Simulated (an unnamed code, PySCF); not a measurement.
Another site gives an ion 2.66 eV lower (`c1cc[nH+]cc1`) at the level frozen-core CCSD(T)/cc-pVTZ // PBE0-D4/def2-TZVP (unnamed code).

```xyz
12

C      1.0895    -0.7443    -0.0175
C     -0.2052    -1.2046     0.0684
C     -1.3045    -0.2661     0.0770
N     -1.0762     1.1154    -0.0011
C      0.1449     1.5214    -0.0808
C      1.2618     0.6272    -0.0924
H      1.9364    -1.4193    -0.0265
H     -0.4264    -2.2664     0.1306
H     -2.0411    -0.5416    -0.7090
H     -1.9593    -0.4611     0.9542
H      0.3190     2.5923    -0.1410
H      2.2611     1.0472    -0.1619
```

Charge 1, multiplicity 1.

Give the Mulliken and meta-Löwdin atomic charges from PBE-D3(BJ)/def2-TZVP // PBE0-D4/def2-TZVP (PySCF).


```csv
atom,Mulliken (e),meta-Löwdin (e)
C1,-0.11,-0.07
C2,0.01,0.05
C3,-0.14,-0.13
N4,-0.05,-0.11
C5,-0.06,0.04
C6,0.06,0.03
H7,0.20,0.18
H8,0.21,0.18
H9,0.24,0.24
H10,0.24,0.24
H11,0.19,0.17
H12,0.20,0.18
```
